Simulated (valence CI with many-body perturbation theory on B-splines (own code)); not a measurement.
The numbers below are computed, except where a source is named.
# Og CXIII: magnetic and hyperfine properties of the levels

Method: relativistic CI+MBPT: four valence electrons over a frozen Dirac-Fock core [He], a basis of 11 s, 11 p, 9 d, 7 f, 5 g, 2 h, 1 i functions for each j, with the one-electron correlation potential Σ1, the two-electron term Σ2, the three-electron term Σ3, Breit, model QED; selected CI, second order for the rest (own B-spline code, finite nucleus).

No measured spectrum was set against this ion. As an estimate, large intervals hold to a few tenths of a per cent, small ones and those within an open d or f shell to about a per cent. Among the levels kept, up to 300 cm⁻¹ of a level comes from second order outside the variational space, and about a tenth of that is noise between levels of different J, which matters for small intervals. The start configuration was taken from a lighter ion of the sequence.

A/g_I is the dipole constant over the nuclear g factor μ/I (μ in nuclear magnetons, uniformly magnetised nucleus), B/Q the quadrupole constant per barn. Both hold the static response of the core; the bare values leave it out. Large factors of s and p1/2 electrons are usually good to 5 to 10 %; those of open d and f shells near neutrality can be off by tens of per cent, and small factors of p3/2, d and f electrons come from cancelling terms and can be off by a factor of two or in sign, in half-filled shells by more. B is blank for J = 1/2, where it vanishes, and for nearly pure S terms. Energies count from the lowest level. Levels with J = 0 are left out.

Levels are named by their leading jj configuration (3d3/2^4 stands for four electrons in 3d with j = 3/2), which in mixed levels can hold well under half, so a name can repeat and another be missing. Letters in brackets count levels of one name in rising energy.

```tsv
Level	E (eV)	g	A/g_I (MHz)	A/g_I bare	B/Q (MHz/b)	B/Q bare
(2s^2 2p1/2 2p3/2) J=1	15253	1.421	-4.13e+07	-4.11e+07	4580000	4580000
(2s^2 2p1/2 2p3/2) J=2	15258	1.053	4.94e+07	4.93e+07	9010000	9020000
(2s 2p1/2^2 2p3/2) J=2	15687	1.393	1.02e+08	1.01e+08	9050000	9060000
(2s 2p1/2^2 2p3/2) J=1	15871	1.082	-9.45e+07	-9.33e+07	4780000	4780000
(2s^2 2p3/2^2) J=2	30698	1.235	4070000	4140000	162000	162000
(2s 2p1/2 2p3/2^2) J=2 [a]	30947	1.492	6.16e+07	6.09e+07	525000	526000
(2s 2p1/2 2p3/2^2) J=3	30974	1.215	1.00e+08	9.97e+07	-15500	-15600
(2s 2p1/2 2p3/2^2) J=2 [b]	31191	0.970	-5450000	-4860000	-348000	-348000
(2s 2p1/2 2p3/2^2) J=1 [a]	31196	1.184	2.27e+08	2.25e+08	-4430000	-4430000
(2s 2p1/2 2p3/2^2) J=1 [b]	31199	1.257	-7.46e+07	-7.38e+07	3990000	3990000
(2p1/2^2 2p3/2^2) J=2	31665	1.238	3840000	4050000	158000	158000
(2s^2 2p1/2 3s) J=1	36047	1.219	1.50e+08	1.50e+08	-42000	-42000
(2s^2 2p1/2 3p1/2) J=1	36148	0.550	1.22e+08	1.22e+08	-10800	-10800
(2s 2p1/2^2 3s) J=1	36456	1.895	2.56e+08	2.54e+08	7520	7530
(2s 2p1/2^2 3p1/2) J=1	36585	1.227	2.28e+08	2.26e+08	-9520	-9530
(2s^2 2p1/2 3p3/2) J=2	40708	1.093	4.75e+07	4.75e+07	3130000	3140000
(2s^2 2p1/2 3p3/2) J=1	40713	1.488	-4.48e+07	-4.47e+07	1580000	1580000
(2s^2 2p1/2 3d3/2) J=2	40824	0.692	4.71e+07	4.71e+07	611000	613000
(2s^2 2p1/2 3d3/2) J=1	40848	0.822	-4.59e+07	-4.58e+07	310000	311000
(2s 2p1/2^2 3p3/2) J=2	41119	1.432	1.01e+08	9.97e+07	3130000	3130000
(2s 2p1/2^2 3p3/2) J=1	41140	1.148	-9.79e+07	-9.68e+07	1590000	1590000
(2s 2p1/2^2 3d3/2) J=2	41237	1.033	1.00e+08	9.94e+07	589000	591000
(2s 2p1/2^2 3d3/2) J=1	41239	0.481	-9.90e+07	-9.80e+07	297000	298000
(2s^2 2p1/2 3d5/2) J=3	41682	1.051	3.12e+07	3.12e+07	517000	519000
(2s^2 2p1/2 3d5/2) J=2	41682	1.271	-3.07e+07	-3.06e+07	434000	435000
(2s 2p1/2^2 3d5/2) J=3	42077	1.277	6.68e+07	6.61e+07	514000	516000
(2s 2p1/2^2 3d5/2) J=2	42102	1.043	-6.62e+07	-6.56e+07	412000	413000
(2s 2p3/2^3) J=2	46556	1.383	1.04e+08	1.03e+08	-9300000	-9310000
(2s 2p3/2^3) J=1	46740	1.088	-9.56e+07	-9.45e+07	-4410000	-4410000
(2p1/2 2p3/2^3) J=1	47053	1.421	-4.19e+07	-4.16e+07	-4600000	-4600000
(2p1/2 2p3/2^3) J=2	47057	1.051	4.97e+07	4.97e+07	-9340000	-9350000
```

The calculation behind this needed 2.8 min (wall time) on one thread of Arm Neoverse V1. The host was shared with other jobs, which can slow a run.
